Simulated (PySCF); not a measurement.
These 6 structures share the formula C2H9AsSi. Method: PBE0-D3(BJ)/def2-SVP geometry optimisation, gas phase in PySCF. Energies are electronic, without zero-point or thermal terms, for one conformer each. No frequencies were run at this level. Point groups hold within 0.08 Å.

Question: Rank from lowest to highest electronic energy at this level (kcal/mol).
A. `[SiH3:1][CH2:2][CH2:3][AsH2:4]` with Si1–C2–C3–As4 179°, C2–C3–As4–H 73° and 166°
B. `[CH3:1][CH2:2][AsH:3][SiH3:4]` with C1–C2–As3–Si4 -72°
C. AsMe2(SiH3), `C[As](C)[SiH3]`
D. `[CH3:1][CH2:2][SiH2:3][AsH2:4]` with C1–C2–Si3–As4 57°, C2–Si3–As4–H 168° and 76°
E. `[CH3:1][AsH:2][CH2:3][SiH3:4]` with C1–As2–C3–Si4 75°
F. `[CH3:1][SiH2:2][AsH:3][CH3:4]` with C1–Si2–As3–C4 75°

Answer: F (0.0), D (2.1), C (6.8), B (9.0), E (14.4), A (18.8).

Neighbours under 2.5 kcal/mol apart (C[SiH2][AsH]C and CC[SiH2][AsH2]; C[As](C)[SiH3] and CC[AsH][SiH3]) can change places with a better method, another conformer or zero-point energy.

```tsv
SMILES	E (Eh)	E rel (kcal/mol)	dipole (D)	point group	A, B, C (MHz)
C[SiH2][AsH]C	-2606.09524	0.0	1.19	C1	5492, 1906, 1688
CC[SiH2][AsH2]	-2606.09193	2.1	1.03	C1	5824, 1612, 1357
C[As](C)[SiH3]	-2606.08444	6.8	1.15	near Cs	4355, 2545, 2146
CC[AsH][SiH3]	-2606.08088	9.0	1.18	C1	3981, 2492, 1708
C[AsH]C[SiH3]	-2606.07231	14.4	1.15	C1	6268, 1762, 1541
[SiH3]CC[AsH2]	-2606.06524	18.8	0.43	–	18525, 946.3, 927.8
```

Question: As an exercise, what shares would exp(−E/RT) give at 2000 K from these electronic energies alone (no entropy, no degeneracies)?

Answer: RT = 3.974 kcal/mol: C[SiH2][AsH]C 52.3 %, CC[SiH2][AsH2] 31.0 %, C[As](C)[SiH3] 9.5 %, CC[AsH][SiH3] 5.4 %, C[AsH]C[SiH3] 1.4 %, [SiH3]CC[AsH2] 0.5 %.

Run times: 6 timed runs behind this (PBE0-D3(BJ)/def2-SVP geometry optimisation; inputs of 13 atoms) needed 25 to 58 s of wall time each (median 35 s), on one thread of various Arm Neoverse processors. The hosts were shared, so the times are rough.
